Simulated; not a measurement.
Kinetic energies: the exact non-interacting value of the Kohn-Sham orbitals and orbital-free approximations, as 100 (|E| - |E exact|)/|E exact|, negative where the magnitude is too small. Species: Mc [Rn] 5f14 6d10 7s2 7p3; Cn [Rn] 5f14 6d10 7s2; At83+ [He]; Xe44+ [Ne]; Sr [Kr] 5s2. Method: non-relativistic Kohn-Sham, exchange-only PBE, spin-polarised, spherical densities, point nucleus; computed with a radial shooting solver on a logarithmic mesh with Libxc functionals. Every spin shell is full or empty, so the densities are truly spherical. Functionals are evaluated on that one density, not self-consistently.

functional,Mc,Cn,At83+,Xe44+,Sr
exact (hartree),43581.9,40935.6,7170.89,5373.03,3131.10
Thomas-Fermi,-4.10,-4.13,-8.26,-5.99,-5.76
von Weizsacker,-68.68,-68.40,0.00,-44.32,-54.48
LC94,+0.04,+0.04,+2.34,+0.83,+0.06
APBEK,+0.05,+0.05,+2.18,+0.90,+0.13
revAPBEK,+0.16,+0.17,+3.07,+1.21,+0.34
Thakkar,-0.87,-0.86,+2.53,+0.47,-0.48
Pearson,-0.74,-0.74,-2.24,-0.72,-1.02
PG1,+10.79,+10.90,+55.44,+23.46,+16.84
DePristo-Kress,-0.21,-0.20,+3.06,+0.87,-0.07
Ernzerhof,-0.45,-0.45,+6.82,+1.00,-0.38

Run times: 5 timed runs behind this took 0.16 to 0.86 s of wall time each (median 0.45 s), on one thread (processor not recorded).
